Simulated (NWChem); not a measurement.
CH6AlAsO; SMILES [CH3][Al]([OH])[AsH2]

```xyz
10

Al     0.0462     0.9873    -0.0308
As    -0.2419    -1.4440     0.0512
H      0.7556    -1.6365    -1.0968
H     -1.4378    -1.3760    -0.9106
C     -1.4132     2.3045     0.0784
H     -1.5291     2.8377    -0.8749
H     -1.2202     3.0624     0.8488
H     -2.3766     1.8343     0.3078
O      1.6941     1.4824    -0.1020
H      1.9434     2.4150    -0.0768
```
Atoms are numbered in this order, from 1.

All runs use the structure optimised with B3LYP/6-31G* (spherical d).

Question: Give the principal values of the shielding tensors (ppm) of Al1, As2, C5, O9 from Hartree-Fock/6-31G* (spherical d), GIAO (NWChem), with their diamagnetic and paramagnetic parts as GIAO splits them.

Answer: 
```json
[
 {"atom": "Al1", "σ11": "348.2", "σ22": "418.6", "σ33": "511.3", "isotropic": "426.0", "diamagnetic": "794.1", "paramagnetic": "-368.1"},
 {"atom": "As2", "σ11": "2059.3", "σ22": "2154.6", "σ33": "2355.3", "isotropic": "2189.8", "diamagnetic": "2877.4", "paramagnetic": "-687.7"},
 {"atom": "C5", "σ11": "200.3", "σ22": "202.7", "σ33": "210.4", "isotropic": "204.5", "diamagnetic": "250.8", "paramagnetic": "-46.3"},
 {"atom": "O9", "σ11": "211.1", "σ22": "301.8", "σ33": "310.1", "isotropic": "274.3", "diamagnetic": "392.6", "paramagnetic": "-118.3"}
]
```
